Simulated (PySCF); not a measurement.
The PySCF input:
```python
from pyscf import gto, scf, mp

mol = gto.M(
    atom='''
O     0.000290    0.645224   -0.012142
O    -0.000290   -0.645224    0.012142
H     0.943111    0.994035   -0.033962
H    -0.943111   -0.994035    0.033962
''',
    basis='cc-pvdz',
    charge=1,
    spin=1,
    verbose=3,
)

mf = scf.UHF(mol)
mf.kernel()

pt = mp.MP2(mf, frozen=2)
pt.kernel()
print('E(MP2) = %.10f' % pt.e_tot)
```

Q: What is the nuclear repulsion energy at this geometry, whatever the method and basis?

A: 39.3287 Eh

Q: Give the SCF-reference <S^2> at the level MP2/cc-pVDZ.

A: 0.766

The <S^2> belongs to the state on which the SCF converged, which isn't shown to be the lowest.
